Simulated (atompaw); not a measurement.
## Scattering properties, PAW (atompaw) potential for iron (Fe)

```json
{
  "Element": "iron",
  "Generator": "atompaw 4.2.0.5",
  "Type": "PAW",
  "Functional": "PBE",
  "Relativity": "scalar-relativistic",
  "Frozen core": "[Ne]",
  "Valence charge": "16",
  "Reference configuration": "3s2 3p6 3d6.5 4s1.5 4p0",
  "Partial waves": "3s (bound): rc 0.90 bohr; 4s (bound): rc 1.35 bohr; 3p (bound): rc 1.10 bohr; 4p (bound, empty): rc 1.85 bohr; 3d (bound): rc 1.85 bohr; 3d channel at 4.65 Ry: rc 1.85 bohr",
  "Local potential": "vpsmatchnc scheme with l = 3 at 0 Ry, radius 1.40 bohr",
  "Core correction": "smooth core density matched at 0.95 bohr",
  "Augmentation charge": "gaussian compensation charge, radius 1.70 bohr; PAW radius 1.85 bohr; waves and projectors: custom rrkj gramschmidtortho"
}
```

The phase is arctan(r·u′/u) with u = r·R(r), unwrapped; energies in Ry, scanned from -9 to 5 Ry. A pole is an energy at which the radial function vanishes at the test radius. The pseudo phase is shifted by a multiple of π to meet the all-electron one at the reference energy, and phase errors are pseudo minus all-electron; the curves can meet again beyond the range given. Levels narrower than the energy grid can be missing from the lists of poles.

```
channel  radius (bohr)  reference energy (Ry)  poles, all-electron  poles, pseudo  unbroken range about the reference energy with phases within 0.05 rad  phase error 1 Ry above the reference energy (rad)
      s           1.85                  -0.35                -6.60          -6.60                                                        the whole range                                             +0.000
      p           1.85                  -0.08                -4.02    -4.02, 4.30                                                              below 1.3                                             -0.014
      d           1.85                  -0.40                 0.19           0.19                                                        the whole range                                             -0.001
```

Phases in the d channel:

| E (Ry) | all-electron | pseudo |
| --- | --- | --- |
| -9.00 | 1.393 | 1.393 |
| -8.76 | 1.391 | 1.390 |
| -8.52 | 1.388 | 1.388 |
| -8.28 | 1.386 | 1.385 |
| -8.04 | 1.383 | 1.383 |
| -7.80 | 1.380 | 1.380 |
| -7.56 | 1.377 | 1.377 |
| -7.32 | 1.374 | 1.374 |
| -7.08 | 1.371 | 1.370 |
| -6.84 | 1.368 | 1.367 |
| -6.60 | 1.364 | 1.363 |
| -6.36 | 1.360 | 1.359 |
| -6.12 | 1.356 | 1.355 |
| -5.88 | 1.352 | 1.351 |
| -5.64 | 1.347 | 1.346 |
| -5.40 | 1.342 | 1.341 |
| -5.16 | 1.337 | 1.336 |
| -4.92 | 1.331 | 1.330 |
| -4.68 | 1.325 | 1.324 |
| -4.44 | 1.318 | 1.317 |
| -4.20 | 1.311 | 1.310 |
| -3.96 | 1.302 | 1.302 |
| -3.72 | 1.293 | 1.292 |
| -3.48 | 1.283 | 1.282 |
| -3.24 | 1.272 | 1.270 |
| -3.00 | 1.258 | 1.257 |
| -2.76 | 1.243 | 1.242 |
| -2.52 | 1.224 | 1.223 |
| -2.28 | 1.201 | 1.200 |
| -2.04 | 1.172 | 1.171 |
| -1.80 | 1.134 | 1.133 |
| -1.56 | 1.080 | 1.079 |
| -1.32 | 0.997 | 0.995 |
| -1.08 | 0.850 | 0.848 |
| -0.84 | 0.531 | 0.529 |
| -0.60 | -0.228 | -0.228 |
| -0.36 | -1.031 | -1.031 |
| -0.12 | -1.379 | -1.380 |
| 0.12 | -1.540 | -1.541 |
| 0.36 | -1.633 | -1.634 |
| 0.60 | -1.697 | -1.698 |
| 0.84 | -1.747 | -1.748 |
| 1.08 | -1.790 | -1.791 |
| 1.32 | -1.829 | -1.830 |
| 1.56 | -1.868 | -1.869 |
| 1.80 | -1.909 | -1.910 |
| 2.04 | -1.952 | -1.954 |
| 2.28 | -2.002 | -2.004 |
| 2.52 | -2.061 | -2.063 |
| 2.76 | -2.132 | -2.134 |
| 3.00 | -2.222 | -2.224 |
| 3.24 | -2.338 | -2.340 |
| 3.48 | -2.491 | -2.493 |
| 3.72 | -2.694 | -2.696 |
| 3.96 | -2.953 | -2.954 |
| 4.20 | -3.251 | -3.251 |
| 4.44 | -3.542 | -3.542 |
| 4.68 | -3.787 | -3.787 |
| 4.92 | -3.977 | -3.977 |

The atompaw run behind this took 8.5 s on one thread (processor not recorded).
